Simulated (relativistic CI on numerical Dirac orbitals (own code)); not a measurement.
## Po LXII: computed level list

Method of calculation: Dirac-Coulomb-Breit CI, KLI orbitals optimised for each configuration, model QED (radiative potential, 1s self-energy scaled to tabulated hydrogen-like ionisation energies), unscaled Slater integrals (own radial code, finite nucleus).

Configurations in the expansion (outside the closed core [Ne]): 3s²3p⁶3d⁵, 3s²3p⁵3d⁶, 3s²3p⁴3d⁷, 3s3p⁶3d⁶, 3p⁶3d⁷, 3s3p⁵3d⁷, 3s²3p⁶3d⁴4s, 3s²3p⁶3d⁴4p, 3s²3p⁴3d⁶4s, 3s²3p⁶3d⁴4d, 3s²3p⁴3d⁶4p, 3s²3p⁵3d⁵4s, 3s²3p⁶3d⁴4f, 3s3p⁵3d⁶4s, 3s²3p⁵3d⁵4p, 3s3p⁵3d⁶4p, 3s²3p⁶3d³4s², 3s3p⁶3d⁵4s, 3s²3p⁶3d³4s4p, 3p⁶3d⁶4p. Levels of other configurations are missing.

```tsv
No.	Configuration	Term	J	E (eV)	%	Landé g	jj configuration (%)
41	3s²3p⁵3d⁶	²P°	1/2	514.807	42	1.129	3p3/2^3 3d5/2^2 (97)
42	3s²3p⁶3d⁵	²D	5/2	529.579	35	1.154	3d5/2^5 (99)
43	3s²3p⁵3d⁶	⁴D°	7/2	533.170	30	1.195	3p3/2^3 3d5/2^2 (98)
44	3s²3p⁵3d⁶	²P°	3/2	539.744	38	1.323	3p3/2^3 3d5/2^2 (95)
45	3s²3p⁵3d⁶	²D°	5/2	556.926	27	1.209	3p3/2^3 3d5/2^2 (96)
46	3s²3p⁵3d⁶	²P°	3/2	558.199	25	1.371	3p3/2^3 3d5/2^2 (97)
47	3s²3p⁵3d⁶	⁶F°	11/2	614.108	45	1.233	3p3/2^3 3d3/2^3 3d5/2^3 (97)
48	3s²3p⁵3d⁶	⁶F°	9/2	614.780	43	1.337	3p3/2^3 3d3/2^3 3d5/2^3 (97)
49	3s²3p⁵3d⁶	⁴H°	13/2	619.506	69	1.172	3p3/2^3 3d3/2^3 3d5/2^3 (99)
50	3s²3p⁵3d⁶	⁴P°	5/2	624.651	23	1.274	3p3/2^3 3d3/2^3 3d5/2^3 (97)
51	3s²3p⁵3d⁶	²D°	3/2	625.246	29	1.058	3p3/2^3 3d3/2^3 3d5/2^3 (99)
52	3s²3p⁵3d⁶	⁴F°	7/2	625.427	35	1.326	3p3/2^3 3d3/2^3 3d5/2^3 (98)
53	3s²3p⁵3d⁶	⁶D°	9/2	628.776	22	1.193	3p3/2^3 3d3/2^3 3d5/2^3 (98)
54	3s²3p⁵3d⁶	⁴I°	15/2	629.042	68	1.141	3p3/2^3 3d3/2^3 3d5/2^3 (99)
55	3s²3p⁵3d⁶	²F°	7/2	631.012	36	1.135	3p3/2^3 3d3/2^3 3d5/2^3 (99)
56	3s²3p⁵3d⁶	⁴P°	1/2	634.908	32	1.681	3p3/2^3 3d3/2^3 3d5/2^3 (97)
57	3s²3p⁵3d⁶	²I°	13/2	638.698	46	1.117	3p3/2^3 3d3/2^3 3d5/2^3 (100)
58	3s²3p⁵3d⁶	⁴G°	11/2	639.491	38	1.135	3p3/2^3 3d3/2^3 3d5/2^3 (98)
59	3s²3p⁵3d⁶	²G°	9/2	639.534	31	1.120	3p3/2^3 3d3/2^3 3d5/2^3 (98)
60	3s²3p⁵3d⁶	⁴D°	3/2	640.004	25	1.229	3p3/2^3 3d3/2^3 3d5/2^3 (98)
61	3s²3p⁵3d⁶	⁴D°	7/2	643.853	31	1.170	3p3/2^3 3d3/2^3 3d5/2^3 (98)
62	3s²3p⁵3d⁶	⁴D°	5/2	649.073	22	1.175	3p3/2^3 3d3/2^3 3d5/2^3 (97)
63	3s²3p⁵3d⁶	²G°	9/2	654.832	36	1.139	3p3/2^3 3d3/2^3 3d5/2^3 (99)
64	3s²3p⁵3d⁶	⁴D°	5/2	655.457	37	1.211	3p3/2^3 3d3/2^3 3d5/2^3 (98)
65	3s²3p⁵3d⁶	⁴D°	3/2	656.797	29	1.125	3p3/2^3 3d3/2^3 3d5/2^3 (96)
66	3s²3p⁵3d⁶	²H°	11/2	663.431	57	1.115	3p3/2^3 3d3/2^3 3d5/2^3 (98)
67	3s²3p⁵3d⁶	²F°	7/2	663.499	38	1.105	3p3/2^3 3d3/2^3 3d5/2^3 (97)
68	3s²3p⁵3d⁶	²F°	5/2	665.081	28	1.168	3p3/2^3 3d3/2^3 3d5/2^3 (96)
69	3s²3p⁵3d⁶	⁴D°	7/2	666.152	22	1.098	3p3/2^3 3d3/2^3 3d5/2^3 (97)
70	3s²3p⁵3d⁶	²D°	3/2	667.879	39	1.183	3p3/2^3 3d3/2^3 3d5/2^3 (98)
```

Energies count from the lowest computed level; ° marks odd parity. Filled j subshells are mostly left out of the jj labels.

The mean weight of the leading LS term, summed over parents, in these 30 levels is 36 %, and that of the leading jj configuration (from the same eigenvectors) 98 %, so the LS labels are nominal.

At this charge energies of transitions that change n are usually good to better than 1 %, and those within a shell (Δn = 0) to a few per cent.

LS names give the leading component of a level, which can be under half, so a name can repeat, a term be missing and a line seem to break the LS rules.

Time and hardware: the run behind this took 11 s of wall time on one thread (processor not recorded).
